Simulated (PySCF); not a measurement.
PySCF input (M06-2X/6-31G* with LANL2DZ past Ar (5d)):

```python
from pyscf import gto, dft

mol = gto.M(
    atom='''
    Pb    0.00287726    0.00331022    0.46954697
    Cl    1.23637282    1.42415907   -1.15015183
    Cl   -1.25025137   -1.44012601   -1.11472177
    ''',
    basis={'default': '6-31g*', 'Pb': 'lanl2dz'},
    ecp={'Pb': 'lanl2dz'},
    charge=1,
    spin=1,
    verbose=4,
)

mf = dft.UKS(mol, xc='m062x')
mf.grids.level = 4
mf.conv_tol = 1e-9
mf.max_cycle = 100
mf.max_memory = 1500
mf.kernel()
if not mf.converged:
    mf = mf.newton()
    mf.kernel(mf.make_rdm1())
mo, _, stable, _ = mf.stability(return_status=True)
if not stable:
    mf.kernel(mf.make_rdm1(mo, mf.mo_occ))
    stable = mf.stability(return_status=True)[2]
mf.dip_moment()
```

From the last part of the output:

```
small_rho_cutoff = 0
Set gradient conv threshold to 3.16228e-05
tot grids = 90720
init E= -920.960095228804
  alpha nocc = 19  HOMO = -0.247734845283055  LUMO = -0.0122447168079827
  beta  nocc = 18  HOMO = -0.390146443061846  LUMO = -0.247734845283055

WARN: HOMO -0.247734845283055 >= LUMO -0.247734845283055

cycle= 1 E= -923.238737315093  delta_E= -2.28  |g|= 0.429  |ddm|= 1.83
  alpha nocc = 19  HOMO = -0.484276420458945  LUMO = -0.397499785358732
  beta  nocc = 18  HOMO = -0.480396159461176  LUMO = -0.468892712751843
  HOMO = -0.480396159461  LUMO = -0.468892712752  gap/eV = 0.31302
cycle= 2 E= -922.972959783625  delta_E= 0.266  |g|= 0.78  |ddm|= 1.68
  alpha nocc = 19  HOMO = -0.591832868682483  LUMO = -0.340770979060529
  beta  nocc = 18  HOMO = -0.574750740456937  LUMO = -0.48990363134537
  HOMO = -0.574750740457  LUMO = -0.489903631345  gap/eV = 2.30881
cycle= 3 E= -923.480997843638  delta_E= -0.508  |g|= 0.0601  |ddm|= 0.984
  alpha nocc = 19  HOMO = -0.58730075132079  LUMO = -0.309515713383568
  beta  nocc = 18  HOMO = -0.569790684822761  LUMO = -0.443969547995338
  HOMO = -0.569790684823  LUMO = -0.443969547995  gap/eV = 3.42377
cycle= 4 E= -923.485128647439  delta_E= -0.00413  |g|= 0.0249  |ddm|= 0.111
  alpha nocc = 19  HOMO = -0.59302490572456  LUMO = -0.305575570826887
  beta  nocc = 18  HOMO = -0.573878053595442  LUMO = -0.439875666124923
  HOMO = -0.573878053595  LUMO = -0.439875666125  gap/eV = 3.64639
cycle= 5 E= -923.485940924621  delta_E= -0.000812  |g|= 0.00629  |ddm|= 0.0512
  alpha nocc = 19  HOMO = -0.592372151931894  LUMO = -0.304565670660612
  beta  nocc = 18  HOMO = -0.571172082508089  LUMO = -0.438199148829014
  HOMO = -0.571172082508  LUMO = -0.438199148829  gap/eV = 3.61838
cycle= 6 E= -923.486133993251  delta_E= -0.000193  |g|= 0.00306  |ddm|= 0.0329
  alpha nocc = 19  HOMO = -0.593064830975743  LUMO = -0.304730555359453
  beta  nocc = 18  HOMO = -0.570115492446392  LUMO = -0.438219379131874
  HOMO = -0.570115492446  LUMO = -0.438219379132  gap/eV = 3.58908
cycle= 7 E= -923.486211637115  delta_E= -7.76e-05  |g|= 0.00226  |ddm|= 0.0233
  alpha nocc = 19  HOMO = -0.593029687835109  LUMO = -0.30428761532929
  beta  nocc = 18  HOMO = -0.569352997145951  LUMO = -0.438025000487221
  HOMO = -0.569352997146  LUMO = -0.438025000487  gap/eV = 3.57362
cycle= 8 E= -923.486244256531  delta_E= -3.26e-05  |g|= 0.00183  |ddm|= 0.0151
  alpha nocc = 19  HOMO = -0.592906273590277  LUMO = -0.303813303094282
  beta  nocc = 18  HOMO = -0.568560968964568  LUMO = -0.43782108513387
  HOMO = -0.568560968965  LUMO = -0.437821085134  gap/eV = 3.55761
cycle= 9 E= -923.48626519418  delta_E= -2.09e-05  |g|= 0.000785  |ddm|= 0.0151
  alpha nocc = 19  HOMO = -0.592789394874803  LUMO = -0.303559639827754
  beta  nocc = 18  HOMO = -0.567957641888539  LUMO = -0.437806254058214
  HOMO = -0.567957641889  LUMO = -0.437806254058  gap/eV = 3.54160
cycle= 10 E= -923.486271390655  delta_E= -6.2e-06  |g|= 0.000207  |ddm|= 0.0112
  alpha nocc = 19  HOMO = -0.592763913151615  LUMO = -0.30354071206811
  beta  nocc = 18  HOMO = -0.567839328520779  LUMO = -0.437861772855883
  HOMO = -0.567839328521  LUMO = -0.437861772856  gap/eV = 3.53687
cycle= 11 E= -923.486271730998  delta_E= -3.4e-07  |g|= 8.47e-05  |ddm|= 0.00233
  alpha nocc = 19  HOMO = -0.592745576729797  LUMO = -0.303504736288422
  beta  nocc = 18  HOMO = -0.567795221999394  LUMO = -0.437868979763005
  HOMO = -0.567795221999  LUMO = -0.437868979763  gap/eV = 3.53547
cycle= 12 E= -923.486271769396  delta_E= -3.84e-08  |g|= 1.91e-05  |ddm|= 0.00104
  alpha nocc = 19  HOMO = -0.592741668851394  LUMO = -0.303503846292045
  beta  nocc = 18  HOMO = -0.567796785247126  LUMO = -0.437865419053163
  HOMO = -0.567796785247  LUMO = -0.437865419053  gap/eV = 3.53561
cycle= 13 E= -923.486271770352  delta_E= -9.57e-10  |g|= 4.1e-06  |ddm|= 8.35e-05
  alpha nocc = 19  HOMO = -0.592741760917432  LUMO = -0.303504189776798
  beta  nocc = 18  HOMO = -0.567797130700298  LUMO = -0.437864822301018
  HOMO = -0.5677971307  LUMO = -0.437864822301  gap/eV = 3.53564
Extra cycle  E= -923.486271770397  delta_E= -4.41e-11  |g|= 1.82e-06  |ddm|= 1.26e-05
converged SCF energy = -923.486271770397  <S^2> = 0.76719344  2S+1 = 2.0171202
uhf_internal: lowest eigs of H = [0.02179716 0.03140219 0.0654238 ]
<class 'pyscf.dft.uks.UKS'> wavefunction is stable in the internal stability analysis

WARN: System has nonzero charge 1; the dipole moment is origin-dependent.
Location of origin: [0. 0. 0.]

Dipole moment(X, Y, Z, Debye):  0.01811,  0.02088,  2.98153
```

The dipole moment of an ion depends on the origin.

The geometry given is a B3LYP-D3(BJ)/def2-TZVP minimum of the species of charge 0 and multiplicity 1, not of this state.
